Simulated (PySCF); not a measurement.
Ligand exchange on a metal centre used in film growth or etching (Y CH3-Br). Isolated molecules, 0 K electronic values unless said otherwise. One relaxed conformer stands for each flexible species; it need not be the lowest.

Quantity: redistribution energy (mixed species minus the weighted end members), in eV.

Case: 1 of 3 CH3 replaced by Br: [Y(CH3)2(Br)]. The other species in the difference include [Y(CH3)3] (neutral, multiplicity 1). Geometry of [Y(CH3)2(Br)] (neutral, multiplicity 1, Å):

```xyz
10

Y     -0.3303    -0.2501     0.6201
C      1.2921     1.2843     1.2450
H      1.8165     1.6438     0.3287
H      2.0793     0.8329     1.8939
H      0.9104     2.1924     1.7641
C      0.8555    -1.9577    -0.4071
H      1.5549    -1.5044    -1.1486
H      0.2351    -2.6942    -0.9653
H      1.4944    -2.5312     0.3055
Br    -2.1391     0.8048    -0.9603
```

Q: What redistribution energy (mixed species minus the weighted end members) does TPSSh-D3(BJ)/def2-TZVP // PBE-D3(BJ)/def2-SVP (PySCF) give?

A: -0.060 eV.
